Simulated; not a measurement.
Species: Fr II. Configuration: [Rn]. Method: Dirac Kohn-Sham, HCTH/407, spin-unpolarised, spherical densities, finite nucleus; Fermi nuclear charge, rms radius 5.6951 fm; computed with a radial shooting solver on a logarithmic mesh with Libxc functionals.

Spin-orbit splittings of the eigenvalues, e(l+1/2) - e(l-1/2), with zeta = 2 splitting/(2l+1) and mean radii in bohr:

[
 {"shell": "2p", "occ.": "6", "splitting (eV)": "2908", "zeta (eV)": "1939", "<r> j=l-1/2": "0.05011", "<r> j=l+1/2": "0.05966"},
 {"shell": "3p", "occ.": "6", "splitting (eV)": "660.3", "zeta (eV)": "440.2", "<r> j=l-1/2": "0.1506", "<r> j=l+1/2": "0.1679"},
 {"shell": "3d", "occ.": "10", "splitting (eV)": "137.9", "zeta (eV)": "55.15", "<r> j=l-1/2": "0.1452", "<r> j=l+1/2": "0.1504"},
 {"shell": "4p", "occ.": "6", "splitting (eV)": "167.4", "zeta (eV)": "111.6", "<r> j=l-1/2": "0.3493", "<r> j=l+1/2": "0.3847"},
 {"shell": "4d", "occ.": "10", "splitting (eV)": "31.21", "zeta (eV)": "12.49", "<r> j=l-1/2": "0.3844", "<r> j=l+1/2": "0.3954"},
 {"shell": "4f", "occ.": "14", "splitting (eV)": "7.678", "zeta (eV)": "2.194", "<r> j=l-1/2": "0.3934", "<r> j=l+1/2": "0.3990"},
 {"shell": "5p", "occ.": "6", "splitting (eV)": "36.02", "zeta (eV)": "24.01", "<r> j=l-1/2": "0.7876", "<r> j=l+1/2": "0.8700"},
 {"shell": "5d", "occ.": "10", "splitting (eV)": "5.029", "zeta (eV)": "2.011", "<r> j=l-1/2": "1.012", "<r> j=l+1/2": "1.045"},
 {"shell": "6p", "occ.": "6", "splitting (eV)": "4.698", "zeta (eV)": "3.132", "<r> j=l-1/2": "2.032", "<r> j=l+1/2": "2.312"}
]

The run behind this took 0.25 s on one thread of Arm Neoverse N1. The host was shared with other jobs, which can slow a run.
